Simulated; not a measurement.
Task: Charge is removed step by step from the 5f (averaged over the sub-levels emptied) level of Es2+, starting from [Rn] 5f11. Level of theory: Dirac Kohn-Sham, PBEsol, spin-unpolarised, spherical densities, finite nucleus; open shells are shared between the two j in proportion to 2j + 1; Fermi nuclear charge, rms radius 5.85 fm (estimated from 0.836 A^(1/3) + 0.57 fm) (a radial shooting solver on a logarithmic mesh with Libxc functionals). At the starting occupation the eigenvalue is -18.843 eV. Estimate the energy to remove one whole electron from this level, the eigenvalue at the end, and how far E(n) bends from a straight line.

Result: Delta-SCF 26.068 eV; final eigenvalue -33.587 eV; the deviation from the straight line is -1.844 eV at 0.5 electron removed, the largest on the grid computed. Slater's transition state (half an electron removed) gives 25.995 eV. Integrating minus the eigenvalue over the occupation (Janak's theorem) gives 26.068 eV. The mean slope of the eigenvalue, de/dn, is 14.7 eV per electron. Ionisation energy of Es2+ in the NIST Atomic Spectra Database: 22.7 eV (semi-empirical).

Beside tabulated values, note that spin-unpolarised runs miss the spin-polarisation part of the exchange energy of open shells.

Timing: 11 timed runs behind this took 0.24 to 0.34 s of wall time each (median 0.25 s), on one thread (processor not recorded).
